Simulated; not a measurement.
Reaction (formal exchange of groups at a C–Si bond): `C[Si]Cl` + `[OH][SnH2][OH]` → `[CH3][SnH]([OH])[OH]` + `[SiH]Cl`

Isolated molecules relaxed with PBE0-D4/def2-TZVP; ΔE leaves out vibrations. CCSD(T)/CBS is the MP2 limit (def2-TZVPP, def2-QZVPP) plus CCSD(T) − MP2 in def2-TZVPP, frozen cores. This one scheme is used for every species. Functionals use def2-TZVPP. B3LYP here is the variant with VWN-RPA as its local correlation; programs differ in this. HSE06 is defined as in plane-wave codes. Elements past krypton have def2 core potentials. For Sn outer-core shells are correlated without core-valence functions, which leaves a few kJ/mol of doubt a bond. Each species was taken in one conformer, which may not be the lowest.

| level | ΔE (kJ/mol) | difference from CCSD(T)/CBS |
| --- | --- | --- |
| BLYP-D4 | 17.8 | 5.7 |
| PBE0-D4 | 20.9 | 8.8 |
| HSE06-D4 | 20.8 | 8.7 |
| BHLYP-D4 | 18.0 | 5.9 |
| B3LYP | 17.9 | 5.8 |
| CAM-B3LYP | 20.0 | 7.9 |
| HF/def2-SVP | 18.9 | 6.8 |
| CCSD(T)/def2-SVP | 16.7 | 4.6 |
| HF/def2-TZVPP | 16.4 | 4.3 |
| MP2/def2-TZVPP | 12.8 | 0.7 |
| CCSD(T)/CBS | 12.1 | 0 |

Largest T1 diagnostic among the species: 0.014.

Leaving LDA and LC-ωPBE aside and taking each functional with its dispersion term where it has one, the values, not all of them listed here, spread over 10.2 kJ/mol, from B2PLYP to B97M-V. LDA lies +7.1 kJ/mol from PBE without D4. In def2-TZVPP, CCSD(T) changes the Hartree–Fock value by −3.5 kJ/mol (the triples alone add +0.2 kJ/mol) and MP2 changes it by −3.6 kJ/mol. At CCSD(T), def2-SVP lies +4.6 kJ/mol from the extrapolated value and def2-TZVPP +0.8 kJ/mol.

CCSD(T)/CBS has its own doubt, a few kJ/mol and more with outer-core shells, so smaller differences from it don't rank the levels.

Wall-clock times of runs on species here (3 to 10 atoms): BLYP-D4/def2-TZVPP single point (4 runs), 0.9 to 2.5 s each; LC-wPBE/def2-TZVPP single point (2 runs), 1.1 to 2.2 s each; CCSD(T)/def2-SVP single point (4 runs), 0.55 to 5.5 s each; MP2/def2-QZVPP single point (3 runs), 5.5 to 19 s each; CCSD(T)/def2-TZVPP single point (4 runs), 2.2 s to 2.4 min each; PBE0-D4/def2-TZVP vibrational analysis (4 runs), 11 s to 1.7 min each. They ran on 2 to 4 threads of Arm Neoverse V2 (where recorded). Some hosts were shared, and the program was a development build.
